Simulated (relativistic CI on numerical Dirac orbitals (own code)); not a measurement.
## Crystal-field levels of Hs⁶⁺, 6d2

Calculated by Dirac-Coulomb-Breit CI, orbitals from a KLI potential per configuration, QED by a radiative potential, one configuration in a parametric crystal field, unscaled Slater integrals (own radial code). With so little scaling, terms lie 10 to 35 % too far apart, which can change the order of excited levels.

Field parameters in Wybourne normalisation: Td as Oh with Dq negative (B⁴₀ = 21Dq, B⁴₄ = √(5/14) B⁴₀). The field is a parameter set, without covalency.

S and J are read from ⟨S²⟩ = S(S + 1) and ⟨J²⟩ = J(J + 1) of each level; they are not fictitious spins.

Td, 10Dq = -4950 cm⁻¹, the lowest 16 levels:

```
E (cm⁻¹)  Degeneracy  Irrep     S     J
     0.0           3     T2  0.91  2.04
    1381           2      E  0.86  2.02
   18183           1     A2  1.00  3.00
   18640           1     A1  0.88  0.61
   18823           3     T2  0.99  3.03
   19334           3     T1  1.00  3.01
   28350           2      E  0.62  2.61
   28502           3     T2  0.69  2.71
   28885           3     T2  0.82  3.48
   29484           3     T1  0.78  3.46
   30043           2      E  0.78  3.63
   30786           1     A1  0.61  3.88
   32463           3     T1  0.90  2.12
   46411           2      E  0.66  3.62
   46612           1     A1  0.65  3.96
   47018           3     T1  0.58  3.99
```

Td, 10Dq = -8950 cm⁻¹, the lowest 10 levels:

| E (cm⁻¹) | Degeneracy | Irrep | S | J |
| --- | --- | --- | --- | --- |
| 0.0 | 3 | T2 | 0.92 | 2.12 |
| 2807 | 2 | E | 0.83 | 2.07 |
| 19105 | 1 | A2 | 1.00 | 3.00 |
| 19168 | 1 | A1 | 0.84 | 1.16 |
| 20002 | 3 | T2 | 0.98 | 3.09 |
| 20834 | 3 | T1 | 1.00 | 3.02 |
| 28825 | 2 | E | 0.56 | 2.67 |
| 29899 | 3 | T2 | 0.65 | 2.25 |
| 30300 | 3 | T2 | 0.88 | 3.73 |
| 30593 | 3 | T1 | 0.82 | 3.09 |

Td, 10Dq = -12900 cm⁻¹, the lowest 10 levels:

```tsv
E (cm⁻¹)	Degeneracy	Irrep	S	J
0.0	3	T2	0.94	2.23
4354	2	E	0.78	2.15
19869	1	A1	0.78	1.59
20682	1	A2	1.00	3.00
21669	3	T2	0.97	3.14
22797	3	T1	0.99	3.04
29543	2	E	0.54	2.69
31802	3	T2	0.69	2.13
32246	3	T1	0.84	2.91
32737	3	T2	0.84	3.71
```

The free-ion ground term has S = 1. Every field shown keeps that spin.

Levels of this model without a field, named by their leading LS term: 3F_2 0, 3F_3 18113, 3P_0 18176, 3P_2 27883, 3F_4 28519, 3P_1 30639, 1G_4 45799, 3P_2 50255 cm⁻¹.
